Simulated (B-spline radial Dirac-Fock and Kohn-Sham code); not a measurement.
X-ray scattering factor of Ac⁶¹⁺

System: the Ac⁶¹⁺ ion, [Ar] 3d10.

Input file task.json (cfg lists n, l and occupation; rrms is the nuclear radius in fm):

```json
{"items": [{
  "Z": 89,
  "q": 61,
  "cfg": [[1, 0, 2], [2, 0, 2], [2, 1, 6], [3, 0, 2], [3, 1, 6], [3, 2, 10]],
  "A": 227,
  "rrms": 5.6697,
  "do": ["scatter"],
  "s": [0.0, 0.08, 0.1, 0.12, 0.14, 0.17, 0.21, 0.26, 0.31, 0.38, 0.47, 0.57, 0.69, 0.84, 1.02, 1.24, 1.51, 1.84, 2.25, 2.73, 3.33, 4.05, 4.93],
  "pz": [0, 0.1, 0.2, 0.3, 0.4, 0.5, 0.6, 0.8, 1.0, 1.2, 1.4, 1.6, 1.8, 2.0, 2.5, 3.0, 4.0, 5.0, 7.0, 10.0, 15.0, 20.0, 30.0, 40.0, 60.0, 100.0],
  "hv_scatter": [2000, 10000, 17479.3, 20000, 100000, 200000, 500000, 1000000]
}]}
```

Run with: `python xray_run.py task.json out`

These are calculated numbers from an atomic code on a B-spline grid; the model is Dirac-Fock orbitals of the configuration average with a finite nucleus. f₀ is the Fourier transform of the spherical electron density, S the Waller-Hartree incoherent function, and s = sin θ/λ. The electron scattering factor follows from the Mott-Bethe formula f_e = 0.023934 Å⁻¹·(Z − f₀)/s².

```
s (Å⁻¹)      f₀       S  f_e (Å)
      0  28.000   0.000        –
   0.08  27.978   0.019  228.204
    0.1  27.965   0.029  146.081
   0.12  27.950   0.042  101.470
   0.14  27.932   0.057   74.572
   0.17  27.900   0.084   50.601
   0.21  27.847   0.128   33.189
   0.26  27.766   0.196   21.680
   0.31  27.668   0.278   15.275
   0.38  27.503   0.415   10.193
   0.47  27.245   0.630    6.691
   0.57  26.899   0.916    4.575
   0.69  26.406   1.321    3.147
   0.84  25.681   1.912    2.148
   1.02  24.672   2.725    1.480
   1.24  23.273   3.835    1.023
   1.51  21.383   5.304    0.710
   1.84  18.957   7.149    0.495
   2.25  16.001   9.364    0.345
   2.73  12.919  11.702    0.244
   3.33   9.910  14.168    0.171
   4.05   7.539  16.542    0.119
   4.93   5.950  18.800    0.082
```

f₀ starts at the number of electrons, 28, and has fallen to half at s ≈ 2.56 Å⁻¹. The sum of ⟨r²⟩ over the electrons is 0.4725 bohr². For an ion f_e diverges as s goes to zero, because of the net charge.
